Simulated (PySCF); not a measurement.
Telling isomers of C4H4N2O apart by NMR

Computational details: J couplings at B3LYP/pcJ-1 (spin–dipole term left out of most H,H and C,H couplings), GIAO PBE0/pcSseg-1 shieldings, geometry from GFN2-xTB, in PySCF (one conformer, in vacuum, relativity neglected, averaged over atoms made equivalent by symmetry, fast rotation or ring inversion).

Referencing at the same level of theory: TMS for 1H, 13C. Multiplet labels drop J under 1 Hz and among equivalent protons, and merge close values. Unscaled 3J(H,H) run several per cent high. Where no couplings were computed, multiplicities follow the n + 1 count of equivalent neighbours, and m marks all less simple cases (inequivalent or close neighbours, rings, F or P nearby). Shifts are as computed. Against solution values, carbons near 30 ppm lie about +3 ppm off and those near 130 ppm about +5 ppm (rms about the fit 2.1 ppm; single classes can miss by 10 ppm). Of 1328 compounds with measured shifts, 309 miss one by over three times the rms of a fit or turn the order of signals round; such compounds aren't used in these exercises. Signals without a measured value on file couldn't be tested in this way; 1H shifts scatter by 0.2 ppm about their fit, and single ones miss by 0.5 ppm. OH and NH positions are gas-phase values without hydrogen bonding to other molecules.

(1) Tabulate the signals of `[H]/N=C/c1cocn1`, `O=Cc1cc[nH]n1`, `O=Cn1ccnc1` and their relative energies.

(2) What is the quickest way to tell [H]/N=C/c1cocn1 from O=Cn1ccnc1?

(3) What is the quickest way to tell [H]/N=C/c1cocn1 from O=Cc1cc[nH]n1?

(4) What is the quickest way to tell O=Cc1cc[nH]n1 from O=Cn1ccnc1?

Answers

(1) 
```tsv
SMILES	carbon types	δC	δH	E rel. (kcal/mol)
[H]/N=C/c1cocn1	1×C 3×CH	168.3, 154.6, 148.9, 145.8	11.46 (br s, 1H), 8.95 (s, 1H), 8.60 (d, 1H), 7.73 (d, 1H)	18.5
O=Cc1cc[nH]n1	1×C 3×CH	191.4, 156.9, 132.4, 112.9	10.30 (s, 1H), 9.78 (br s, 1H), 7.54 (d, 1H), 7.22 (d, 1H)	10.9
O=Cn1ccnc1	4×CH	160.9, 139.0, 138.9, 121.4	9.06 (s, 1H), 8.27 (m, 1H), 7.37 (m, 1H), 7.06 (m, 1H)	0.0
```

Energies are electronic energies at PBE0/pcSseg-1 on these geometries, without zero-point or thermal terms, each for the one conformer computed, which needn't be the lowest.

(2) Both give the same number of carbon signals, but DEPT or the intensities differ. The first has a substituted aromatic carbon next to a ring nitrogen (C) at 148.9 ppm, the second an aromatic CH next to a ring nitrogen at 121.4 ppm. Their most deshielded carbons lie at 168.3 and 160.9 ppm.

(3) Both give the same number of carbon signals, with the same numbers of each carbon type, so the positions decide. The first has a C=N carbon (CH) at 168.3 ppm, the second an aromatic CH at 112.9 ppm. Their most deshielded carbons lie at 168.3 and 191.4 ppm. In the proton spectra the most deshielded non-exchanging signals are 8.95 (s, 1H) and 10.30 (s, 1H).

(4) Both give the same number of carbon signals, but DEPT or the intensities differ. The first has a substituted aromatic carbon next to a ring nitrogen (C) at 156.9 ppm, the second an amide carbonyl carbon (CH) at 160.9 ppm. Their most deshielded carbons lie at 191.4 and 160.9 ppm. In the proton spectra the most deshielded non-exchanging signals are 10.30 (s, 1H) and 9.06 (s, 1H).

Wall time of the runs with 11 atoms in the input: PBE0/pcSseg-1 NMR shielding (3 runs), 15 to 24 s each; B3LYP/pcJ-1 indirect spin-spin coupling (2 runs), 55 to 67 s each. They ran on one thread of Arm Neoverse N1 or Arm Neoverse V2 (where recorded). This isn't a like-for-like benchmark. Some hosts were shared, so the times are rough.
